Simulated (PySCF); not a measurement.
**Finite-field polarisability of Cl⁺ (chlorine, charge +1)**

[Ne] 3s2 3p4, high-spin 3P determinant. Computed with PySCF 2.14 in aug-cc-pVTZ-DK (6s5p3d2f, 50 functions), with the spin-free X2C one-electron Hamiltonian (Gaussian nucleus). Frozen: [Ne]. Energy changes in a uniform field (μhartree):

```json
{"axis": "x", "F (au)": "0.0049", "HF": "-100.944", "MP2": "-100.565", "CCSD": "-100.057", "CCSD(T)": "-100.151"}
{"axis": "x", "F (au)": "0.0098", "HF": "-403.826", "MP2": "-402.318", "CCSD": "-400.287", "CCSD(T)": "-400.665"}
{"axis": "y", "F (au)": "0.0048", "HF": "-100.276", "MP2": "-101.194", "CCSD": "-100.978", "CCSD(T)": "-101.218"}
{"axis": "y", "F (au)": "0.0096", "HF": "-401.214", "MP2": "-404.898", "CCSD": "-404.036", "CCSD(T)": "-404.997"}
```

By symmetry the remaining axis equals x.

Task: Derive α along x at CCSD(T) from the two fields.

Result: With ΔE = −αF²/2 − γF⁴/24, α = −(16 ΔE(F) − ΔE(2F))/(6F²) = 8.342 bohr³.

Task: And the mean polarisability at each level?

Result: The components xx, yy, zz at CCSD(T) are 8.342, 8.785, 8.342, the third axis being equal by symmetry to one of the two computed. Means: HF 8.507, MP2 8.512, CCSD 8.478, CCSD(T) 8.490 bohr³.
